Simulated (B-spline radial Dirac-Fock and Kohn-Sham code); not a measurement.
**Auger decay of the N4 hole in Cm⁴⁺**

System: curium as Cm⁴⁺, [Rn] 5f6, inside a Watson sphere of charge -4 and radius 1.8 Å (a model of the Madelung potential; inside it an electron's potential energy is raised by 32.0 eV).

Input of the calculation (task.json; shells as n, l, electrons):

```json
{"items": [{
  "Z": 96,
  "q": 4,
  "cfg": [[1, 0, 2], [2, 0, 2], [2, 1, 6], [3, 0, 2], [3, 1, 6], [3, 2, 10], [4, 0, 2], [4, 1, 6], [4, 2, 10], [4, 3, 14], [5, 0, 2], [5, 1, 6], [5, 2, 10], [5, 3, 6], [6, 0, 2], [6, 1, 6]],
  "A": 247,
  "rrms": 5.8153,
  "watson": [-4, 1.8],
  "do": ["binding", "quiet", "decay"],
  "holes": ["K", "L1", "L2", "L3", "M1", "M2", "M3", "M4", "M5", "N1", "N2", "N3", "N4", "N5", "N6", "N7"]
}]}
```

Launch: `python xray_run.py task.json out`

Calculated with a B-spline atomic structure program, using one-electron (LDA, Dirac) transition rates at Dirac-Fock energies. Kinetic energies are configuration averages from the vacuum level; the two-hole energies are estimated from single-hole states.

| transition | kinetic energy (eV) | width (meV) | share (%) |
| --- | --- | --- | --- |
| N4-N6O2 | 73.60 | 747 | 12.5 |
| N4-N6O3 | 148.1 | 868 | 14.6 |
| N4-N6O4 | 263.2 | 859 | 14.4 |
| N4-N6O5 | 274.5 | 899 | 15.1 |
| N4-N7O4 | 276.9 | 911 | 15.3 |
| N4-N6P1 | 346.4 | 170 | 2.9 |
| N4-N6P2 | 372.9 | 133 | 2.2 |
| N4-N6P3 | 387.8 | 141 | 2.4 |
| N4-O3O4 | 512.7 | 120 | 2.0 |
| N4-O4O5 | 637.4 | 153 | 2.6 |

Coster-Kronig rates are the weakest part of this model and often come out 1.5 to 2.5 times too large. The listed channels hold 84 % of the non-radiative rate. Summed by principal shells, of 5.95 eV in all: NNO 79.0 %, NOO 11.7 %, NNP 8.3 %, NOP 1.0 %.
